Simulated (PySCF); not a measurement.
Pm(CH3)3 at several levels of theory

Computed with PySCF 2.14.0 (density fitting, no spin-orbit coupling) at the geometry relaxed with BP86:

```xyz
13
Pm(CH3)3 (singlet in the valence; each metal's 4f electrons, 4 of them, lie in its core potential, out of spins and levels)
Pm    0.0000    0.0000    0.9637
C     2.2155   -0.0024   -0.0330
H     2.2671    0.7218   -0.8805
H     3.0303    0.2853    0.6763
H     2.4865   -1.0025   -0.4467
C    -1.1057    1.9199   -0.0330
H    -1.7587    1.6024   -0.8805
H    -1.7622    2.4816    0.6763
H    -0.3750    2.6546   -0.4467
C    -1.1098   -1.9175   -0.0330
H    -0.5084   -2.3243   -0.8805
H    -1.2681   -2.7669    0.6763
H    -2.1115   -1.6521   -0.4467
```

| level | basis | state | HOMO (eV) | gap (eV) | charge on Pm1 (e) | population of f-type functions on Pm1 (polarisation alone where 4f lies in the core) | dipole about the centre of mass (D) | largest force component (eV/Å) |
| --- | --- | --- | --- | --- | --- | --- | --- | --- |
| BP86 | Pm lcecp-1-SVP with ECP50, C def2-SVP, H def2-SVP | singlet | -5.02 | 2.87 | 0.90 | 0.03 | 4.43 | 0.01 |
| B3LYP | the same | singlet | -5.89 | 4.02 | 1.00 | 0.03 | 4.86 | 0.31 |
| PBE0 | the same | singlet | -6.13 | 4.56 | 1.09 | 0.04 | 4.95 | 0.28 |
| TPSS | the same | singlet | -5.00 | 2.97 | 1.03 | 0.03 | 4.77 | 0.21 |
| BP86 | Pm lcecp-1-TZVP with ECP50, C def2-TZVP, H def2-TZVP | singlet | -5.17 | 2.92 | 1.44 | 0.03 | 4.73 | 0.33 |

In the lcecp rows the 4f levels are missing from HOMO and gap, and the state counts the valence alone.

Charges are Mulliken's, which hang on the basis. The relaxation used the grid (50, 194), these runs (75, 302) or, all-electron (x2c bases, spin-free X2C Hamiltonian), (99, 590).

Problem. What does HF with Pm lcecp-1-SVP with ECP50, C def2-SVP, H def2-SVP give here?

Solution. state singlet, HOMO (eV) -9.00, gap (eV) 9.05, charge on Pm1 (e) 1.52, population of f-type functions on Pm1 (polarisation alone where 4f lies in the core) 0.04, dipole about the centre of mass (D) 6.14, largest force component (eV/Å) 0.90. Time: 3.8 s on 2 threads of Arm Neoverse V1 (shared host), from an already converged density.

In the first row's basis the gap widens with exact exchange: 2.9 to 3.0 eV for BP86, TPSS (none); 4.0 to 4.6 eV for B3LYP, PBE0 (a fixed share); 9.0 eV for Hartree–Fock (rising or full at long range).

An lcecp potential fixes the number of 4f electrons, so in runs with it no electron can move into or out of that shell.
